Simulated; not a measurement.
No, configuration [Rn] 5f14 7s2.

All-electron calculation, scalar-relativistic Kohn-Sham, LDA (Slater exchange, Perdew-Wang correlation), spin-polarised, spherical densities, finite nucleus; Fermi nuclear charge, rms radius 5.9 fm (estimated from 0.836 A^(1/3) + 0.57 fm); hard spherical wall at 20 bohr. Program: a radial shooting solver on a logarithmic mesh with Libxc functionals.

Energy parts (eV):
| part | energy |
|---|---|
| total | -993875.83 |
| kinetic | 1227705.74 |
| electron-nucleus | -2571373.38 |
| Hartree | 364877.37 |
| exchange-correlation | -15085.56 |

Orbitals (lengths in bohr, moments of r in powers of bohr; <r^-3> diverges for s and p1/2; r(max) is where P^2 peaks):
orbital  occ.  eigenvalue (eV)    <r^-3>    r(max)    <1/r>      <r>
1s          2        -149830.6         -  0.006640    149.7  0.01162
2s          2        -29192.74         -   0.04087    35.36  0.04873
2p          6        -23251.46     74660   0.03613    27.62  0.04692
3s          2        -7601.684         -    0.1167    12.88   0.1262
3p          6        -5990.048     18870    0.1222    10.74   0.1329
3d         10        -4807.792      1885    0.1004    9.831   0.1216
4s          2        -2043.796         -    0.2586    5.649   0.2704
4p          6        -1519.662      5237    0.2817    4.811   0.2961
4d         10        -1069.421     486.1    0.2841    4.336   0.3058
4f         14        -619.6064     112.7    0.2419    3.996   0.2946
5s          2        -472.2140         -    0.5233    2.633   0.5452
5p          6        -302.4074      1384    0.5882    2.221   0.6209
5d         10        -146.5878     108.2    0.6543    1.867   0.7159
5f         14          -5.9931     13.15    0.7853    1.279    1.060
6s          2         -63.9646         -     1.095    1.105    1.206
6p          6         -25.8991     195.0     1.351   0.8264    1.566
6d          0          -0.4255     2.387     2.461   0.3285    4.265
6f          0           1.4076  0.002518     13.40  0.08321    12.81
7s          2          -4.3313         -     3.076   0.3355    3.717
7p          0          -0.8473     7.766     4.954   0.2015    6.126

The highest occupied level is 7s at -4.331 eV. Summed over all electrons, <r^2> = 83.98 bohr^2, which gives a Langevin (diamagnetic) susceptibility term of -66.5 x 10^-6 cm^3/mol. The density falls to 0.001 e/bohr^3 at r = 4.93 bohr.

Run time: the run behind this took 0.37 s of wall time on one thread (processor not recorded).
